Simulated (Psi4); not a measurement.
CH3N2S, charge -1, singlet, at a GFN2-xTB geometry (a state made from the parent by changing its charge) (a gas-phase anion, which may not be bound at this level); CCSD/STO-3G in Psi4.

Starting point, a job that works:

Input for Psi4:
```
memory 2 GB

molecule mol {
-1 1
N     0.915938   -1.019820    0.875648
C     0.032541   -0.309815    0.269274
N    -1.306982   -0.640045    0.523383
S     0.251260    1.008740   -0.793753
H     1.858249   -0.677639    0.693336
H    -1.419862   -1.594273    0.841092
H    -1.916481   -0.389977   -0.243255
}

set {
  basis sto-3g
  reference rhf
}

energy('ccsd')
print_variables()
```

It converges to -539.80690 Eh.

Edit:
```diff
   reference rhf
+  maxiter 3
 }
```

Problem. Predict the outcome of the edited job.

Solution. maxiter is too small. The run doesn't converge: `Could not converge SCF iterations in 3 iterations.`.

Edit:
```diff
 -1 1
-N     0.915938   -1.019820    0.875648
-C     0.032541   -0.309815    0.269274
-N    -1.306982   -0.640045    0.523383
-S     0.251260    1.008740   -0.793753
-H     1.858249   -0.677639    0.693336
-H    -1.419862   -1.594273    0.841092
-H    -1.916481   -0.389977   -0.243255
+N     0.91593820   -1.01982025    0.87564826
+C     0.03254071   -0.30981541    0.26927437
+N    -1.30698194   -0.64004469    0.52338340
+S     0.25125975    1.00873979   -0.79375255
+H     1.85824927   -0.67763911
+H    -1.41986191   -1.59427313    0.84109213
+H    -1.91648140   -0.38997733   -0.24325456
 }
```

Problem. What happens when this is run?

Solution. The z coordinate of atom 5 was lost. The program stops before any SCF cycle: `qcelemental.exceptions.MoleculeFormatError: Unprocessable Molecule remnants under [psi4, xyz, xyz+, psi4+]:`.

Edit:
```diff
+units bohr
 }
```

Problem. What happens when this is run?

Solution. Units bohr was typed over coordinates in ångström. The run ends without an error, but with the wrong result: -530.14640 Eh against -539.80690 Eh for the correct input (9.66 Eh). Signs: nuclear repulsion 279.05 Eh in place of 147.67 Eh.

Edit:
```diff
   reference rhf
+  docc [21, 1]
 }
```

Problem. What does the program do after this edit?

Solution. docc doesn't fit the electrons and irreps. The program stops before any SCF cycle: `Fatal Error: Input DOCC array has the wrong dimensions`.
